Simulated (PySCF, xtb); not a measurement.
C₂H₄BFO₂, SMILES O[C@@H]1COB1F. One conformer was computed; it need not be the lowest.

Harmonic wavenumbers (cm⁻¹) from GFN2-xTB (xtb) at its own minimum, in rising order: 154, 174, 310, 329, 433, 583, 598, 767, 903, 986, 1021, 1102, 1107, 1129, 1154, 1208, 1252, 1337, 1393, 1456, 2961, 2984, 2992, 3551.

Q: What does PySCF with PBE0-D3(BJ)/def2-SVP give at its own minimum? (The exact figures need the calculation; the answer reports its results.)

A: 149, 175, 227, 345, 459, 620, 652, 795, 909, 990, 1041, 1127, 1172, 1184, 1210, 1289, 1347, 1434, 1477, 1555, 3080, 3089, 3159, 3899. Paired by order, the mean absolute difference is 70 cm⁻¹ and the zero-point energies are 42.7 and 44.9 kcal/mol.
